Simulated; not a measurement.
Results of a calculation; reference values are marked as such.
Q: The mean radii <r> (bohr) of the occupied orbitals of an atom or ion are listed with their occupations. Level of theory: Dirac Kohn-Sham, PBEsol, spin-unpolarised, spherical densities, point nucleus (a radial shooting solver on a logarithmic mesh with Libxc functionals).

orbital  occ.      <r>
1s1/2       2  0.01082
2s1/2       2  0.04452
2p1/2       2  0.03520
2p3/2       4  0.04758
3s1/2       2   0.1172
3p1/2       2   0.1092
3p3/2       4   0.1313
3d3/2       4   0.1122
3d5/2       6   0.1184
4s1/2       2   0.2522
4p1/2       2   0.2487
4p3/2       4   0.2899
4d3/2       4   0.2821
4d5/2       6   0.2934
4f5/2       6   0.2738
4f7/2       8   0.2792
5s1/2       2   0.5053
5p1/2       2   0.5177
5p3/2       4   0.6019
5d3/2       4   0.6471
5d5/2       6   0.6742
6s1/2       2    1.080
6p1/2       2    1.180
6p3/2       4    1.434
5f5/2       6   0.8526
5f7/2       8   0.8765
6d3/2       3    1.989
7p1/2       1    3.125

Name the element and its charge. Open shells, if any, fill j = l - 1/2 first.

A: Z = 106, seaborgium, charge +2: Sg2+ in [Rn] 5f14 6d3 7p1. The 1s radius gives Z: for a bare nucleus <r> = (2 gamma + 1)/(2Z) with gamma = sqrt(1 - (Z/c)^2), 0.0107 bohr for Z = 106, and screening makes it slightly larger (0.01082 here). The occupations add up to 104, and the charge is Z minus that.

Timing: the calculation behind this took 0.23 s on one thread (processor not recorded).
